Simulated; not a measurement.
All-electron atom: Ho in [Xe] 4f11 6s2. Method: Dirac Kohn-Sham, HCTH/407, spin-unpolarised, spherical densities, point nucleus; open shells fill j = l - 1/2 first; computed with a radial shooting solver on a logarithmic mesh with Libxc functionals.

Normalised radial functions P(r) = r R(r) (large component), r in bohr:

```
   r/bohr * 5s1/2, o 4f7/2, + 6p1/2 (the largest magnitude, 1.05, reaches the edge; | marks zero, & curves that meet)
 0.001216                             &*
 0.001981                             & *
 0.003201                             &  *
 0.005215                             &   *
 0.008496                             &   *
  0.01384                             &   *
  0.02255                             o&
  0.03644                         *   o+
  0.05936                      *      |&
  0.09669                            *+ o
   0.1575                           + |      o *
   0.2566                             &                o
    0.418               *             | +                        o
   0.6756                            +|     *                    o
    1.101                         +   |                 o        *
    1.793                             +       o      *
    2.921                             |  &    +
    4.758                             *o         +
    7.689                             &       +
    12.53                             & +
    20.41                             &
```

5s1/2: eigenvalue -50.686 eV, 4 radial nodes at r = 0.0251, 0.0996, 0.260, 0.615 bohr, <r> = 1.28 bohr, 90 % of the charge inside 1.84 bohr. 4f7/2: eigenvalue -3.381 eV, 0 radial nodes, <r> = 0.855 bohr, 90 % of the charge inside 1.50 bohr. 6p1/2 (empty): eigenvalue -1.421 eV, 4 radial nodes at r = 0.0844, 0.250, 0.623, 1.79 bohr, <r> = 5.83 bohr, 90 % of the charge inside 8.77 bohr.

The run behind this needed 0.31 s on one thread (processor not recorded).
